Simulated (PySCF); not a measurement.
Write Cartesian coordinates for `CN1CCCc2ccccc21` as optimised with PBE0-D3(BJ)/def2-SVP.

```xyz
24
C10H13N angstrom
C     -2.1054   -1.5283    0.0996
N     -1.2517   -0.3767    0.1634
C     -1.8493    0.9123   -0.0987
C     -1.0075    2.0271    0.4926
C      0.3864    1.9939   -0.1100
C      0.9661    0.6029   -0.0894
C      2.3426    0.4136   -0.1933
C      2.9204   -0.8544   -0.2068
C      2.0867   -1.9646   -0.1131
C      0.7085   -1.8090   -0.0052
C      0.1180   -0.5294    0.0204
H     -2.0778   -2.0410   -0.8833
H     -3.1416   -1.2169    0.2895
H     -1.8388   -2.2696    0.8704
H     -1.9843    1.0862   -1.1888
H     -2.8557    0.9194    0.3481
H     -0.9515    1.8843    1.5845
H     -1.4928    2.9984    0.3121
H      0.3411    2.3559   -1.1535
H      1.0585    2.6862    0.4214
H      2.9805    1.2997   -0.2677
H      4.0026   -0.9709   -0.2912
H      2.5079   -2.9731   -0.1274
H      0.0837   -2.6992    0.0598
```

Orientation and origin are arbitrary. Atoms count from 1 in this order. The 9 C–C bonds span 1.391 Å (C9–C10, aromatic) to 1.519 Å (C4–C5, drawn single), a spread of 0.128 Å. The 3 C–N bonds span 1.386 Å (N2–C11, drawn single) to 1.445 Å (N2–C3, drawn single), a spread of 0.059 Å. The 6-membered ring C6–C7–C8–C9–C10–C11 has internal angles of 118.2° to 122.3° (sum 720°, against 720° for a flat polygon); it is planar, 0.00 Å rms from its mean plane, widest ring torsion 1°. N2 (aniline-type nitrogen) is almost planar (angles 119.7°, 119.2° and 117.5°, sum 356.4°, 0.16 Å off the plane of its three neighbours).

Bonds between heavy atoms (Å): C1–N2 1.435, N2–C3 1.445, C3–C4 1.517, C4–C5 1.519, C5–C6 1.507, C6–C7 1.393, C7–C8 1.394, C8–C9 1.392, C9–C10 1.391, C10–C11 1.410, N2–C11 1.386, C6–C11 1.419.

Method: PBE0-D3(BJ)/def2-SVP geometry optimisation, gas phase in PySCF.

Point group: C1 (no symmetry element, even within 0.4 Å). No frequency check. One conformer, not necessarily the lowest (C1–N2–C3–C4 159°, N2–C3–C4–C5 59°, C3–C4–C5–C6 -48°, C4–C5–C6–C7 -160°).

The PBE0-D3(BJ)/def2-SVP geometry optimisation behind this (24 atoms in its input) took 6.8 min on 2 threads of AMD EPYC, with a peak memory of 1.2 GiB. The host was shared, so the time is rough.
